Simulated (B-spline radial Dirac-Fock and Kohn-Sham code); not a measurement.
# Magnetic form factor of the 3d shell of Ra⁶⁹⁺

System: radium as Ra⁶⁹⁺, [Ar] 3d1.

Calculated with a radial atomic solver, using configuration-average Dirac-Fock orbitals. ⟨j_K⟩ is the integral of the 3d radial density with the spherical Bessel function j_K(4πsr), s = sin θ/λ.

| s (Å⁻¹) | ⟨j0⟩ | ⟨j2⟩ | ⟨j4⟩ |
| --- | --- | --- | --- |
| 0 | 1.0000 | 0.0000 | 0.0000 |
| 0.04 | 0.9998 | 0.0001 | 0.0000 |
| 0.06 | 0.9995 | 0.0002 | 0.0000 |
| 0.07 | 0.9993 | 0.0003 | 0.0000 |
| 0.09 | 0.9988 | 0.0005 | 0.0000 |
| 0.12 | 0.9978 | 0.0009 | 0.0000 |
| 0.15 | 0.9966 | 0.0014 | 0.0000 |
| 0.2 | 0.9939 | 0.0024 | 0.0000 |
| 0.25 | 0.9905 | 0.0038 | 0.0000 |
| 0.32 | 0.9846 | 0.0062 | 0.0000 |
| 0.41 | 0.9748 | 0.0100 | 0.0000 |
| 0.52 | 0.9597 | 0.0160 | 0.0001 |
| 0.67 | 0.9341 | 0.0260 | 0.0003 |
| 0.86 | 0.8937 | 0.0415 | 0.0007 |
| 1.1 | 0.8319 | 0.0646 | 0.0019 |
| 1.41 | 0.7389 | 0.0978 | 0.0047 |

Radial moments of the shell: ⟨r²⟩ = 0.02062, ⟨r⁴⟩ = 0.0007057, ⟨r⁶⟩ = 3.618e-05 in powers of bohr.
